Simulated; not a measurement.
Consider the ligand exchange at the Si–C bond: `[SiH3]C([SiH3])I` + `NBO` → `NBO[SiH3]` + `[SiH3]CI`.

Program: an electronic-structure code. Geometries: PBE0-D4/def2-TZVP. ΔE: electronic, gas phase. CCSD(T)/CBS adds triple-zeta CCSD(T) − MP2 to the extrapolated MP2 energy (def2 sets, frozen cores). This one scheme is used for every species. DFT in def2-TZVPP. B3LYP here is the variant with VWN-RPA as its local correlation; programs differ in this. def2 core potentials past Kr. For I outer-core shells are correlated without core-valence functions, which leaves a few kJ/mol of doubt a bond. Each species was taken in one conformer, which may not be the lowest.

(1) Is it downhill or uphill in electronic energy at CCSD(T)/CBS, and by how much? (Estimate.)

(2) What do these levels give: PBE-D4, r2SCAN-D4, PBE0-D4, B3LYP-D4, ωB97M-V, PBE, PBE0, B3LYP, CCSD/def2-TZVPP, HF/def2-QZVPP, MP2/def2-QZVPP, MP2/CBS(def2)? (Estimate.)

Largest T1 diagnostic among the species: 0.012.

## Answers

(1) The calculation gave: Downhill: ΔE = -80.3 kJ/mol.

(2) The calculation gave: PBE-D4 -69.8, r2SCAN-D4 -82.5, PBE0-D4 -74.4, B3LYP-D4 -86.1, ωB97M-V -82.0, PBE -75.5, PBE0 -79.5, B3LYP -95.7, CCSD/def2-TZVPP -86.7, HF/def2-QZVPP -113.9, MP2/def2-QZVPP -78.9, MP2/CBS(def2) -77.7 kJ/mol.

The D4 term adds +9.6 kJ/mol with B3LYP and +5.1 kJ/mol with PBE0; it sums over pairs of atoms, weighted by their polarisabilities, and B3LYP, whose exchange is more repulsive, gets the larger term. From PBE to PBE0 (25 % exact exchange), in def2-TZVPP and without D4, ΔE moves by −3.9 kJ/mol.

Wall times of runs on species here (7 to 11 atoms): PBE-D4/def2-TZVPP single point (4 runs), 1.5 to 3.2 s each on 2 to 4 threads; PBE0-D4/def2-TZVP vibrational analysis (3 runs), 62 to 96 s each on 2 threads. They ran on various AMD EPYC, Arm Neoverse and Intel Xeon processors (where recorded). Some hosts were shared, so the times are rough. The program was a development build.
